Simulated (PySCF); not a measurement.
Ranking problems on computed properties.

Species are written as SMILES; each is one conformer at its optimised geometry, gas phase, non-relativistic unless stated; the electronic structure was computed with PySCF and density fitting.

Dipoles, sizes and rotational constants follow the conformer. The torsions of the flexible species, by atom-mapped SMILES:
- `[CH3:1][CH2:2][NH:3][N:4]([CH:5]1[CH2:6][CH2:7]1)[CH:8]1[CH2:9][CH2:10]1`: C1–C2–N3–N4 -168°, C2–N3–N4–C5 152°, N3–N4–C5–C6 -65°, N3–N4–C8–C9 162°
- `[CH:1]#[C:2][c:3]1[cH:4][o:5][c:6]([S:7][CH3:8])[p:9]1`: O5–C6–S7–C8 0°
- `[H]/[N:1]=[CH:2]\[c:3]1[cH:4][cH:5][cH:6][nH:7]1`: N1–C2–C3–C4 -2°
- `[CH:1]#[C:2][c:3]1[cH:4][n:5][n:6][cH:7][c:8]1[O:9][CH3:10]`: C7–C8–O9–C10 0°
- `[CH3:1][CH2:2][O:3][CH2:4][C:5]([NH2:6])=[O:7]`: C1–C2–O3–C4 180°, C2–O3–C4–C5 180°, O3–C4–C5–N6 0°, H–N6–C5–C4 0°, H–N6–C5–C4 180°
- `[CH3:1][CH2:2][S:3]([CH3:4])(=[O:5])=[O:6]`: C1–C2–S3–C4 -65°
- `[CH2:1]=[N:2][C:3](=[CH2:4])[CH2:5][C:6]#[N:7]`: C1–N2–C3–C4 -53°, N2–C3–C5–C6 -74°
- `[CH:1]#[C:2][c:3]1[p:4][c:5]([O:6][CH3:7])[cH:8][s:9]1`: P4–C5–O6–C7 0°
- `[CH3:1][SiH2:2][O:3][Si@H:4]([F:5])[SiH3:6]`: C1–Si2–O3–Si4 45°, Si2–O3–Si4–F5 71°
- `[CH3:1][C:2]([CH3:3])([CH3:4])[N+:5](=[O:6])[O-:7]`: C1–C2–N5–O6 120°

The conformers of `N#C[C@]1(F)CCC[SiH2]1` aren't listed.

(1) Rank by smallest rotational constant, lowest first (GFN2-xTB).
A. `CCS(C)(=O)=O`
B. `C#Cc1coc(SC)p1`
C. `N(/[H])=C/c1ccc[nH]1`
D. `c1(c(C#C)cnnc1)OC`
E. `CCOCC(N)=O`
F. `CCNN(C1CC1)C1CC1`

(2) Rank by HOMO–LUMO gap, lowest first (CAM-B3LYP/def2-SVPD at GFN2-xTB geometries).
A. `N#C[C@]1(F)CCC[SiH2]1`
B. `CCS(C)(=O)=O`
C. `p1ccccc1C`
D. `p1c(scc1OC)C#C`
E. `C=NC(=C)CC#N`
F. `C[SiH2]O[Si@H](F)[SiH3]`

(3) Rank by static isotropic polarisability, highest first (CAM-B3LYP/def2-SVPD at GFN2-xTB geometries).
A. `C1C[SiH2][C@@](F)(C1)C#N`
B. `C=NC(=C)CC#N`
C. `C[SiH2]O[Si@H](F)[SiH3]`
D. `C#CC1=PC(OC)=CS1`
E. `CCS(C)(=O)=O`

(4) Rank by electronic spatial extent ⟨r²⟩ about the centre of nuclear charge, highest first (B3LYP/def2-SVPD at GFN2-xTB geometries).
A. `[H]/N=C\c1[nH]ccc1`
B. `CCOCC(N)=O`
C. `C#Cc1coc(SC)p1`
D. `CC(C)(C)[N+](=O)[O-]`
E. `c1(C)pc(cc(F)n1)F`

(5) Rank by lowest triplet excitation (Tamm–Dancoff), highest first (TDA CAM-B3LYP/def2-SVPD at GFN2-xTB geometries).
A. `C#Cc1pc(OC)cs1`
B. `C=NC(=C)CC#N`
C. `c1ccpc(c1)C`
D. `C[SiH2]O[Si@H](F)[SiH3]`

(6) Rank by HOMO energy, highest first (CAM-B3LYP/def2-SVPD at GFN2-xTB geometries).
A. `CCS(C)(=O)=O`
B. `C#CC1=PC(OC)=CS1`
C. `N(=C)C(CC#N)=C`
D. `Cc1ccccp1`
E. `C[SiH2]O[Si@H](F)[SiH3]`

Answers

(1) B (0.564 GHz), F (0.690 GHz), D (0.791 GHz), E (1.077 GHz), C (1.620 GHz), A (2.311 GHz).

(2) D (6.58 eV), C (7.75 eV), E (8.35 eV), F (10.07 eV), A (10.40 eV), B (10.50 eV).

(3) D (121.9 au), C (92.6 au), A (84.8 au), B (70.4 au), E (63.7 au).

(4) C (1878 bohr²), E (1330 bohr²), B (1071 bohr²), A (724 bohr²), D (705 bohr²).

(5) D (5.91 eV), B (3.48 eV), C (3.19 eV), A (2.48 eV).

(6) B (-7.66 eV), D (-8.06 eV), C (-8.63 eV), E (-9.57 eV), A (-9.69 eV).

Run times: 13 timed runs behind this (inputs of 13 to 26 atoms) took 26 s to 2.8 min of wall time each (median 70 s), on one thread of various Arm Neoverse and Intel Xeon processors (where recorded). For example: TDDFT B3LYP/def2-SVPD (5 runs), 26 s to 1.9 min each; TDDFT CAM-B3LYP/def2-SVPD (6 runs), 30 s to 2.4 min each. Each time covers all that its run computed. Some hosts were shared with other jobs, which can slow a run.
